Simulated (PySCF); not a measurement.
Isomers of C6H12Se, mass 164.010 u with the commonest isotopes. Method: PBE0-D3(BJ)/def2-SVP geometry optimisation, gas phase (PySCF). One conformer each, none proved a minimum here; rigid rotors.

**Question.** Order these by dipole moment, smallest first.
A. `[CH2:1]=[C:2]([Se:3][CH3:4])[CH:5]([CH3:6])[CH3:7]` with C1–C2–Se3–C4 4°, C1–C2–C5–C6 -100°
B. `[CH3:1][CH2:2][CH2:3][CH2:4][C:5]([CH3:6])=[Se:7]` with C1–C2–C3–C4 61°, C2–C3–C4–C5 59°, C3–C4–C5–C6 65°
C. `[CH2:1]=[CH:2][CH2:3][CH2:4][Se:5][CH2:6][CH3:7]` with C1–C2–C3–C4 -117°, C2–C3–C4–Se5 179°, C3–C4–Se5–C6 64°, C4–Se5–C6–C7 63°
D. `[CH3:1][CH2:2][CH2:3][C@@H:4]1[CH2:5][C@@H:6]1[SeH:7]` with C1–C2–C3–C4 180°, C2–C3–C4–C5 158°, C5–C6–Se7–H -149°
E. `[CH3:1][CH2:2][CH2:3][C@@H:4]1[CH2:5][CH2:6][Se:7]1` with C1–C2–C3–C4 180°, C2–C3–C4–C5 171°, C3–C4–C5–C6 -98°, C4–C5–C6–Se7 -19°, C5–C6–Se7–C4 15°, C3–C4–Se7–C6 103°

**Answer.** A (0.73 D), D (1.35 D), C (1.47 D), E (1.70 D), B (2.70 D).

**Question.** Order these by rotational constant A, smallest first.
A. `[CH3:1][CH2:2][CH2:3][CH2:4][C:5]([CH3:6])=[Se:7]` with C1–C2–C3–C4 61°, C2–C3–C4–C5 59°, C3–C4–C5–C6 65°
B. `[CH3:1][CH2:2][CH2:3][C@@H:4]1[CH2:5][C@H:6]1[SeH:7]` with C1–C2–C3–C4 -63°, C2–C3–C4–C5 160°, C5–C6–Se7–H -77°
C. `[CH3:1][CH2:2][CH2:3][C@@H:4]1[CH2:5][CH2:6][Se:7]1` with C1–C2–C3–C4 180°, C2–C3–C4–C5 171°, C3–C4–C5–C6 -98°, C4–C5–C6–Se7 -19°, C5–C6–Se7–C4 15°, C3–C4–Se7–C6 103°
D. `[CH2:1]=[C:2]([Se:3][CH3:4])[CH:5]([CH3:6])[CH3:7]` with C1–C2–Se3–C4 4°, C1–C2–C5–C6 -100°
E. `[CH2:1]=[CH:2][CH2:3][CH2:4][Se:5][CH2:6][CH3:7]` with C1–C2–C3–C4 -117°, C2–C3–C4–Se5 179°, C3–C4–Se5–C6 64°, C4–Se5–C6–C7 63°
F. `[CH3:1][CH2:2][CH2:3][C@@H:4]1[CH2:5][C@@H:6]1[SeH:7]` with C1–C2–C3–C4 180°, C2–C3–C4–C5 158°, C5–C6–Se7–H -149°

**Answer.** A (2373 MHz), F (2441 MHz), B (2829 MHz), E (3025 MHz), C (3143 MHz), D (3293 MHz).

**Question.** Order these by out-of-plane moment Σ m c² = (Ia + Ib − Ic)/2, smallest first.
A. `[CH2:1]=[CH:2][CH2:3][CH2:4][Se:5][CH2:6][CH3:7]` with C1–C2–C3–C4 -117°, C2–C3–C4–Se5 179°, C3–C4–Se5–C6 64°, C4–Se5–C6–C7 63°
B. `[CH3:1][CH2:2][CH2:3][CH2:4][C:5]([CH3:6])=[Se:7]` with C1–C2–C3–C4 61°, C2–C3–C4–C5 59°, C3–C4–C5–C6 65°
C. `[CH3:1][CH2:2][CH2:3][C@@H:4]1[CH2:5][C@@H:6]1[SeH:7]` with C1–C2–C3–C4 180°, C2–C3–C4–C5 158°, C5–C6–Se7–H -149°
D. `[CH2:1]=[C:2]([Se:3][CH3:4])[CH:5]([CH3:6])[CH3:7]` with C1–C2–Se3–C4 4°, C1–C2–C5–C6 -100°
E. `[CH3:1][CH2:2][CH2:3][C@@H:4]1[CH2:5][C@H:6]1[SeH:7]` with C1–C2–C3–C4 -63°, C2–C3–C4–C5 160°, C5–C6–Se7–H -77°
F. `[CH3:1][CH2:2][CH2:3][C@@H:4]1[CH2:5][CH2:6][Se:7]1` with C1–C2–C3–C4 180°, C2–C3–C4–C5 171°, C3–C4–C5–C6 -98°, C4–C5–C6–Se7 -19°, C5–C6–Se7–C4 15°, C3–C4–Se7–C6 103°

**Answer.** E (23.09 u·Å²), C (27.02 u·Å²), A (27.98 u·Å²), F (30.03 u·Å²), D (36.67 u·Å²), B (40.60 u·Å²).

```json
{"SMILES": "CCC[C@@H]1C[C@@H]1[SeH]", "point group": "C1", "Ia (u·Å²)": "207.07", "Ib (u·Å²)": "520.32", "Ic (u·Å²)": "673.34", "κ": "-0.74", "μa (D)": "0.93", "μb (D)": "0.74", "μc (D)": "0.63"}
{"SMILES": "C=C([Se]C)C(C)C", "point group": "C1", "Ia (u·Å²)": "153.46", "Ib (u·Å²)": "474.28", "Ic (u·Å²)": "554.41", "κ": "-0.87", "μa (D)": "0.10", "μb (D)": "0.64", "μc (D)": "0.32"}
{"SMILES": "CCC[C@@H]1C[C@H]1[SeH]", "point group": "C1", "Ia (u·Å²)": "178.67", "Ib (u·Å²)": "555.03", "Ic (u·Å²)": "687.51", "κ": "-0.83", "μa (D)": "0.86", "μb (D)": "0.89", "μc (D)": "0.57"}
{"SMILES": "C=CCC[Se]CC", "point group": "C1", "Ia (u·Å²)": "167.05", "Ib (u·Å²)": "622.68", "Ic (u·Å²)": "733.77", "κ": "-0.89", "μa (D)": "0.41", "μb (D)": "1.41", "μc (D)": "0.05"}
{"SMILES": "CCC[C@@H]1CC[Se]1", "point group": "C1", "Ia (u·Å²)": "160.81", "Ib (u·Å²)": "502.90", "Ic (u·Å²)": "603.66", "κ": "-0.85", "μa (D)": "0.47", "μb (D)": "1.63", "μc (D)": "0.07"}
{"SMILES": "CCCCC(C)=[Se]", "point group": "C1", "Ia (u·Å²)": "213.01", "Ib (u·Å²)": "469.97", "Ic (u·Å²)": "601.78", "κ": "-0.69", "μa (D)": "1.86", "μb (D)": "1.95", "μc (D)": "0.08"}
```

Time and hardware: 6 timed runs behind this (PBE0-D3(BJ)/def2-SVP geometry optimisation; inputs of 19 atoms) took 59 s to 4.3 min of wall time each (median 99 s), on one thread of Arm Neoverse V1 (where recorded). Some hosts were shared with other jobs, which can slow a run.
